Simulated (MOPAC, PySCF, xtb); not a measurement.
The same groups moved round the core (quinoline silyl+mercapto). Gas-phase values, no solvent. One relaxed conformer stands for each flexible species; it need not be the lowest. Strings in code marks are SMILES.

Quantity: electronic energy of isomers of C9H9NSSi relative to `[SiH3]c1cc2ccccc2nc1S` (N–C–S–H torsion 0°), in kJ/mol. Semi-empirical values (MOPAC) are differences of heats of formation.

Level 1: frozen-core MP2/6-31G* // PBE-D3(BJ)/def2-SVP (PySCF)
Level 2: HF/6-31G* // PBE-D3(BJ)/def2-SVP (PySCF)
Level 3: GFN2-xTB (xtb)
Level 4: PM6 // PBE-D3(BJ)/def2-SVP (MOPAC)

| species | level 1 | level 2 | level 3 | level 4 |
|---|---|---|---|---|
| `[SiH3]c1cc2ncccc2cc1S` (C–C–S–H torsion 179°) | 17.01 | 21.33 | 21.48 | 16.99 |
| `[SiH3]c1c(S)ccc2ncccc12` (C–C–S–H torsion 159°) | 24.83 | 36.41 | 27.30 | 22.72 |
| `[SiH3]c1ccc(S)c2ncccc12` (C–C–S–H torsion 180°) | 2.78 | 24.28 | 6.78 | 25.50 |
